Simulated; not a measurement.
Values are calculated unless marked as measured or tabulated.
Cn, configuration [Rn] 5f14 6d10 7s2 (a chosen configuration; the ground configuration is not known). Level of theory: Dirac Kohn-Sham, PBEsol, spin-unpolarised, spherical densities, point nucleus (a radial shooting solver on a logarithmic mesh with Libxc functionals).

Spin-orbit splittings of the eigenvalues, e(l+1/2) - e(l-1/2), with zeta = 2 splitting/(2l+1) and mean radii in bohr:

shell  occ.  splitting (eV)  zeta (eV)  <r> j=l-1/2  <r> j=l+1/2
2p        6           10900       7268      0.03115      0.04462
3p        6            2637       1758      0.09850       0.1225
3d       10           447.3      178.9       0.1044       0.1109
4p        6           750.8      500.5       0.2243       0.2683
4d       10           120.3      48.12       0.2596       0.2712
4f       14           35.37      10.11       0.2504       0.2558
5p        6           214.9      143.3       0.4604       0.5468
5d       10           30.16      12.06       0.5785       0.6043
5f       14           6.310      1.803       0.7035       0.7206
6p        6           44.24      29.49       0.9926        1.233
6d       10           3.175      1.270        1.667        1.827

Time and hardware: the calculation behind this needed 0.29 s on one thread (processor not recorded).
